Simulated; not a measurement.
A first, cheap relaxation of CH$_{6}$B$_{2}$Si, SMILES `CB1B[SiH2]1`.

```yaml
crystal:
  periodic: [false, false, false]
  atoms:
    - {symbol: C, position_ang: [-1.070900, 0.795100, -1.056800]}
    - {symbol: B, position_ang: [-0.160900, -0.018700, -0.147400]}
    - {symbol: B, position_ang: [0.384600, -1.608800, 0.392400]}
    - {symbol: Si, position_ang: [1.264200, -0.069500, 1.138900]}
    - {symbol: H, position_ang: [-0.932300, 1.912600, -0.911300]}
    - {symbol: H, position_ang: [-0.922000, 0.613700, -2.134200]}
    - {symbol: H, position_ang: [-2.147500, 0.602600, -0.819600]}
    - {symbol: H, position_ang: [0.392600, -2.771100, 0.341400]}
    - {symbol: H, position_ang: [0.741600, 0.256100, 2.546700]}
    - {symbol: H, position_ang: [2.533700, 0.236800, 0.652900]}
basis:
  gaussian: {orbitals: def2-SVP}
hamiltonian: {xc: pbe, dispersion: d4}
relax: {f_tol: 0.03, max_steps: 200}
```

```sh
$ dft run in.yaml --threads 2 --pin off --events-out ev --progress --plain --max-ram 4352MiB
```

Output, abridged:

```
Functional definition: PBE
mean field -10348.31056595 eV, -380.2933989618 hartree, gradient 1.8e-5 eV, S^2 0.000000; 2 other end points of the search recorded, 0 dependent functions left out
relax step   1: F+E_penalty+E_count = -10348.49004483 eV  Δ(F+E_penalty+E_count) = +0.000e0 eV  max|allowed force component| = 2.425e0 eV/Å  Δτ_max = 0.0000 Å  (58 SCF iters, accepted)
mean field -10348.70091178 eV, -380.3077439064 hartree, gradient 2.2e-5 eV, S^2 0.000000; 0 other end points of the search recorded, 0 dependent functions left out
relax step   2: F+E_penalty+E_count = -10348.87803999 eV  Δ(F+E_penalty+E_count) = -3.880e-1 eV  max|allowed force component| = 7.715e-1 eV/Å  Δτ_max = 0.1943 Å  (29 SCF iters, accepted)
mean field -10348.89391719 eV, -380.3148367244 hartree, gradient 9.9e-6 eV, S^2 0.000000; 0 other end points of the search recorded, 0 dependent functions left out
relax step   3: F+E_penalty+E_count = -10349.06940380 eV  Δ(F+E_penalty+E_count) = -1.914e-1 eV  max|allowed force component| = 7.316e-1 eV/Å  Δτ_max = 0.1996 Å  (35 SCF iters, accepted)
mean field -10349.13924636 eV, -380.3238524053 hartree, gradient 1.2e-5 eV, S^2 0.000000; 0 other end points of the search recorded, 0 dependent functions left out
relax step   4: F+E_penalty+E_count = -10349.31398478 eV  Δ(F+E_penalty+E_count) = -2.446e-1 eV  max|allowed force component| = 1.082e0 eV/Å  Δτ_max = 0.1963 Å  (35 SCF iters, accepted)
mean field -10349.45023289 eV, -380.3352809492 hartree, gradient 1.2e-5 eV, S^2 0.000000; 0 other end points of the search recorded, 0 dependent functions left out
relax step   5: F+E_penalty+E_count = -10349.62570564 eV  Δ(F+E_penalty+E_count) = -3.117e-1 eV  max|allowed force component| = 1.159e0 eV/Å  Δτ_max = 0.1962 Å  (35 SCF iters, accepted)
mean field -10349.78356053 eV, -380.3475305142 hartree, gradient 2.0e-5 eV, S^2 0.000000; 0 other end points of the search recorded, 0 dependent functions left out
relax step   6: F+E_penalty+E_count = -10349.96045844 eV  Δ(F+E_penalty+E_count) = -3.348e-1 eV  max|allowed force component| = 9.128e-1 eV/Å  Δτ_max = 0.1997 Å  (30 SCF iters, accepted)
mean field -10350.00545545 eV, -380.3556850021 hartree, gradient 1.9e-5 eV, S^2 0.000000; 0 other end points of the search recorded, 0 dependent functions left out
relax step   7: F+E_penalty+E_count = -10350.18325338 eV  Δ(F+E_penalty+E_count) = -2.228e-1 eV  max|allowed force component| = 6.693e-1 eV/Å  Δτ_max = 0.1996 Å  (30 SCF iters, accepted)
mean field -10350.17915796 eV, -380.3620684515 hartree, gradient 1.3e-5 eV, S^2 0.000000; 0 other end points of the search recorded, 0 dependent functions left out
relax step   8: F+E_penalty+E_count = -10350.35865000 eV  Δ(F+E_penalty+E_count) = -1.754e-1 eV  max|allowed force component| = 4.683e-1 eV/Å  Δτ_max = 0.1966 Å  (30 SCF iters, accepted)
mean field -10350.29314495 eV, -380.3662573962 hartree, gradient 2.0e-5 eV, S^2 0.000000; 0 other end points of the search recorded, 0 dependent functions left out
relax step   9: F+E_penalty+E_count = -10350.47601240 eV  Δ(F+E_penalty+E_count) = -1.174e-1 eV  max|allowed force component| = 3.562e-1 eV/Å  Δτ_max = 0.2000 Å  (29 SCF iters, accepted)
mean field -10350.32532222 eV, -380.3674398889 hartree, gradient 1.4e-5 eV, S^2 0.000000; 0 other end points of the search recorded, 0 dependent functions left out
relax step  10: F+E_penalty+E_count = -10350.51861117 eV  Δ(F+E_penalty+E_count) = -4.260e-2 eV  max|allowed force component| = 6.244e-1 eV/Å  Δτ_max = 0.1950 Å  (30 SCF iters, accepted)
mean field -10350.39154710 eV, -380.3698736084 hartree, gradient 7.2e-6 eV, S^2 0.000000; 0 other end points of the search recorded, 0 dependent functions left out
relax step  11: F+E_penalty+E_count = -10350.58484352 eV  Δ(F+E_penalty+E_count) = -6.623e-2 eV  max|allowed force component| = 1.515e-1 eV/Å  Δτ_max = 0.1997 Å  (31 SCF iters, accepted)
mean field -10350.39684376 eV, -380.3700682572 hartree, gradient 1.4e-5 eV, S^2 0.000000; 0 other end points of the search recorded, 0 dependent functions left out
relax step  12: F+E_penalty+E_count = -10350.59061168 eV  Δ(F+E_penalty+E_count) = -5.768e-3 eV  max|allowed force component| = 5.680e-1 eV/Å  Δτ_max = 0.1921 Å  (29 SCF iters, accepted)
mean field -10350.41541304 eV, -380.3707506656 hartree, gradient 1.3e-5 eV, S^2 0.000000; 0 other end points of the search recorded, 0 dependent functions left out
relax step  13: F+E_penalty+E_count = -10350.60844734 eV  Δ(F+E_penalty+E_count) = -1.784e-2 eV  max|allowed force component| = 6.258e-2 eV/Å  Δτ_max = 0.0672 Å  (30 SCF iters, accepted)
mean field -10350.41544910 eV, -380.3707519910 hartree, gradient 2.2e-5 eV, S^2 0.000000; 0 other end points of the search recorded, 0 dependent functions left out
relax step  14: F+E_penalty+E_count = -10350.60848032 eV  Δ(F+E_penalty+E_count) = -3.298e-5 eV  max|allowed force component| = 6.178e-2 eV/Å  Δτ_max = 0.0046 Å  (22 SCF iters, accepted)
mean field -10350.41450893 eV, -380.3707174403 hartree, gradient 1.2e-5 eV, S^2 0.000000; 0 other end points of the search recorded, 0 dependent functions left out
relax step  15: F+E_penalty+E_count = -10350.60778047 eV  Δ(F+E_penalty+E_count) = +6.999e-4 eV  max|allowed force component| = 7.755e-2 eV/Å  Δτ_max = 0.0458 Å  (29 SCF iters, rejected (line search))
mean field -10350.41667096 eV, -380.3707968933 hartree, gradient 1.4e-5 eV, S^2 0.000000; 0 other end points of the search recorded, 0 dependent functions left out
relax step  16: F+E_penalty+E_count = -10350.60956958 eV  Δ(F+E_penalty+E_count) = -1.089e-3 eV  max|allowed force component| = 1.112e-2 eV/Å  Δτ_max = 0.0229 Å  (30 SCF iters, accepted)
mean field -10350.41667096 eV, -380.3707968933 hartree, gradient 1.4e-5 eV, S^2 0.000000; 1 other end points of the search recorded, 0 dependent functions left out
Total energy: -10350.60960574 eV, -380.3778871156 hartree
Atom 0 at    -1.290130     0.755546    -0.903507 Å, force    -0.011121    -0.009440    -0.004843 eV/Å
Atom 1 at    -0.444237    -0.449128    -0.461849 Å, force    -0.002370     0.010669    -0.001795 eV/Å
Atom 2 at     0.502537    -1.537792     0.082799 Å, force     0.008733    -0.007545     0.002622 eV/Å
Atom 3 at     1.385420    -0.191284     1.092642 Å, force     0.001252     0.008724     0.000764 eV/Å
Atom 4 at    -0.903697     1.700735    -0.468609 Å, force     0.001016     0.008390     0.004689 eV/Å
Atom 5 at    -1.273867     0.862526    -2.009111 Å, force     0.005800    -0.000181    -0.003772 eV/Å
Atom 6 at    -2.347601     0.641860    -0.583203 Å, force    -0.000045    -0.001992     0.003200 eV/Å
Atom 7 at     0.853630    -2.691297     0.123816 Å, force    -0.003047    -0.001179     0.001072 eV/Å
Atom 8 at     1.038789     1.274221     1.118182 Å, force     0.002216    -0.003123     0.000060 eV/Å
Atom 9 at     2.562255    -0.416586     2.011839 Å, force    -0.002433    -0.004323    -0.001997 eV/Å
Dipole moment:    -0.187656     0.403844    -0.069777 e Å
```

Hardware: 2 threads of an Arm Neoverse V2 on a shared host. Wall time 22 s, peak host memory 0.13 GiB.
